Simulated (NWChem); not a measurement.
|  | SMILES | formula | geometry optimised at |
|---|---|---|---|
| A | [SiH](O)(O)F | SiH3O2F | PBE-D3(BJ)/def2-SVP |
| B | CN1CSC1 | C3H7NS | PBE0/def2-SVP |
| C | CB(N)O | CH6BNO | PBE0/def2-SVP |
| D | [NH2][Mg][NH2] | MgN2H4 | PBE0/def2-SVP |

Question: Rank by dipole moment, lowest first, as NWChem gives it at TPSS/6-31G*. Flexible species stand in one conformer each, which need not be the lowest.

Answer: D (0.00 D), C (0.67 D), A (1.61 D), B (2.00 D)
